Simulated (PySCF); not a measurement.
Excited states between 380 and 750 nm. Vertical TDDFT excitations of isolated species (PySCF; the level stands beside each; core orbitals frozen in the response), one conformer each, no solvent.

1. `C#CC(=O)C(=C)C=O`
2. `C=C(NC=O)OC`
3. `C1=CC2=C(C=CO2)O1`
4. `C(CC/C=N\[H])(O)=O`
5. `O=C1C=CC(=O)C=C1`
6. `O=CC=O`
7. `O=C1C=CC=CC1=O`
8. `[CH3][Cu]<-[NH3]`
9. `NBS[SiH3]`

For which of them does the calculation put a singlet between 380 and 750 nm?

5, 6 and 7.

1. (CAM-B3LYP/def2-SVPD on a GFN2-xTB geometry) 369 nm (f 0.000); 324 nm (f 0.000); 253 nm (f 0.000); 233 nm (f 0.000); 228 nm (f 0.067). No computed singlet lies in the visible range (380 to 750 nm); the lowest, at 369 nm, stands 0.10 eV above its violet end (3.26 eV); a Tamm–Dancoff triplet lies at 423 nm, without intensity as long as spin–orbit coupling is left out.
2. (CAM-B3LYP/def2-SVPD on a GFN2-xTB geometry) 227 nm (f 0.001); 207 nm (f 0.178); 198 nm (f 0.007); 182 nm (f 0.035); 172 nm (f 0.001).
3. (CAM-B3LYP/def2-SVPD on a GFN2-xTB geometry) 232 nm (f 0.375); 207 nm (f 0.012); 194 nm (f 0.000); 188 nm (f 0.044); 188 nm (f 0.000).
4. (CAM-B3LYP/def2-SVPD on a GFN2-xTB geometry) 239 nm (f 0.002); 210 nm (f 0.000); 172 nm (f 0.003); 166 nm (f 0.013); 161 nm (f 0.041).
5. (PBE0/def2-SVPD on a GFN2-xTB geometry) 493 nm (f 0.000); 441 nm (f 0.000); 316 nm (f 0.000); 244 nm (f 0.352); 219 nm (f 0.001). 2 computed singlets (S1 to S2) lie in the visible range (380 to 750 nm), S1 for one at 493 nm, dark in the vertical dipole picture (f under 0.0005); light of that wavelength is blue-green, and its complementary colour is red; a Tamm–Dancoff triplet lies at 611 nm, without intensity as long as spin–orbit coupling is left out.
6. (wB97X-D/def2-SVPD on a GFN2-xTB geometry) 456 nm (f 0.000); 285 nm (f 0.000); 187 nm (f 0.000); 153 nm (f 0.001); 152 nm (f 0.001). S1 lies in the visible range (380 to 750 nm), at 456 nm, dark in the vertical dipole picture (f under 0.0005); light of that wavelength is blue, and its complementary colour is yellow; a Tamm–Dancoff triplet lies at 569 nm, without intensity as long as spin–orbit coupling is left out.
7. (CAM-B3LYP/def2-SVPD on a PBE0-D3(BJ)/def2-SVP geometry) 591 nm (f 0.000); 369 nm (f 0.054); 359 nm (f 0.000); 215 nm (f 0.001); 205 nm (f 0.095). S1 lies in the visible range (380 to 750 nm), at 591 nm, dark in the vertical dipole picture (f under 0.0005); light of that wavelength is yellow, and its complementary colour is blue; a Tamm–Dancoff triplet lies at 635 nm, without intensity as long as spin–orbit coupling is left out.
8. (PBE0/def2-SVPD on a PBE0-D3(BJ)/def2-SVP geometry) 317 nm (f 0.080); 263 nm (f 0.004 summed over 2 states); 258 nm (f 0.000 summed over 2 states); 249 nm (f 0.312 summed over 2 states); 228 nm (f 0.025).
9. (wB97X-D/def2-SVPD on a PBE0-D3(BJ)/def2-SVP geometry) 198 nm (f 0.010); 195 nm (f 0.152); 178 nm (f 0.000); 174 nm (f 0.001); 170 nm (f 0.024).

Wall times: TDDFT wB97X-D/def2-SVPD (2 runs, 6 to 10 atoms), 5.2 to 23 s each; TDDFT PBE0/def2-SVPD (2 runs, 9 to 12 atoms), 9 to 26 s each; TDDFT CAM-B3LYP/def2-SVPD (5 runs, 12 to 14 atoms), 29 s to 1.9 min each. They ran on one thread of AMD EPYC 7B13 or Arm Neoverse N1 (where recorded). This isn't a like-for-like benchmark. Some hosts were shared with other jobs.
